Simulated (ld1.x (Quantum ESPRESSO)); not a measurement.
Pseudopotential generation for N (Z = 7): PAW, revPBE, scalar-relativistic.

```
Element                 : N
Generator               : ld1.x (Quantum ESPRESSO) 7.5
Type                    : PAW
Functional              : revPBE
Relativity              : scalar-relativistic
Frozen core             : [He]
Valence charge          : 5
Reference configuration : 2s2 2p2.5 (charge +0.5)
Partial waves           : 2s (bound): rcut 1.00, rcutus 1.15 bohr; 2s channel at -1.5 Ry: rcut 1.00, rcutus 1.15 bohr; 2p (bound): rcut 1.90, rcutus 2.40 bohr; 2p channel at -0.15 Ry: rcut 1.90, rcutus 2.40 bohr; 3d channel at -0.1 Ry: rcut 1.75, rcutus 2.10 bohr; 3d channel at 2.6 Ry: rcut 1.75, rcutus 2.10 bohr
Local potential         : all-electron potential smoothed inside 2.35 bohr (lloc = -1)
Core correction         : a·sin(br)/r model core, default radius (ld1.x builds one for every PAW set, though the input has nlcc=.false.)
Augmentation charge     : BESSEL, radius 0.75 bohr
```

All-electron outer shells of the reference configuration (revPBE, scalar-relativistic, ld1.x):

| shell | level (eV) | outermost node (bohr) | outermost maximum (bohr) |
| --- | --- | --- | --- |
| 2s | -25.16 | 0.32 | 1.00 |
| 2p | -13.39 | – | 0.96 |

**Question.** Is the overlap operator S = 1 + Σ q|β⟩⟨β| positive definite (Bessel basis up to 400 Ry)?

**Answer.** No: its lowest eigenvalue is -0.190, in the s channel, so the generalised eigenproblem breaks down once the basis is large enough.

Its largest configuration-test error is +6747 meV (2s2 2p1), which is poor. Test run stopped at test 4 of 7 (negative rho).

The ghost test of this file was not conclusive. Its overlap operator is not positive definite in a basis up to 400 Ry (lowest eigenvalue s -0.19), so the file is unfit for use: the generalised eigenproblem breaks down once the basis is large enough, and its test numbers describe a broken file.

Cost: the run behind this took 0.98 s of wall time on one thread (processor not recorded).
